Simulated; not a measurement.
Fm2+, 98 electrons, occupied as [Hg] 5f12 6p5 7s1 (not the ground configuration). All-electron calculation, scalar-relativistic Kohn-Sham, LDA (Slater exchange, Perdew-Wang correlation), spin-polarised, spherical densities, finite nucleus; open shells are filled with parallel spins first (spin-orbit coupling, left out, can overturn this in heavy ions); Fermi nuclear charge, rms radius 5.89 fm (estimated from 0.836 A^(1/3) + 0.57 fm). Program: a radial shooting solver on a logarithmic mesh with Libxc functionals.

Radial electron density D(r) = 4 pi r^2 rho(r):

```
   r/bohr * D(r) (the largest magnitude, 200, reaches the edge; | marks zero)
 0.002406 |                       *
 0.003287 |                              *
 0.004491 |                                    *
 0.006184 |                                       *
 0.008448 |                                       *
  0.01154 |                                    *
  0.01577 |                                   *
  0.02154 |                                        *
  0.02967 |                                                   *
  0.04053 |                                                      *
  0.05537 |                                              *
  0.07564 |                                             *
   0.1042 |                                                     *
   0.1423 |                                           *
   0.1944 |                                  *
   0.2656 |                                       *
   0.3628 |                        *
   0.4997 |             *
   0.6826 |            *
   0.9326 |       *
    1.274 |   *
    1.741 | *
    2.397 |*
    3.275 *
    4.474 *
    6.112 *
     8.35 *
```

D(r) has 5 maxima, at r = 0.00720, 0.0374, 0.106, 0.255, 0.559 bohr, and minima at 0.0150, 0.0660, 0.184, 0.537 bohr, inside which lie 1.81, 10.71, 30.22, 64.20 electrons.

Timing: the run behind this took 0.51 s of wall time on one thread (processor not recorded).
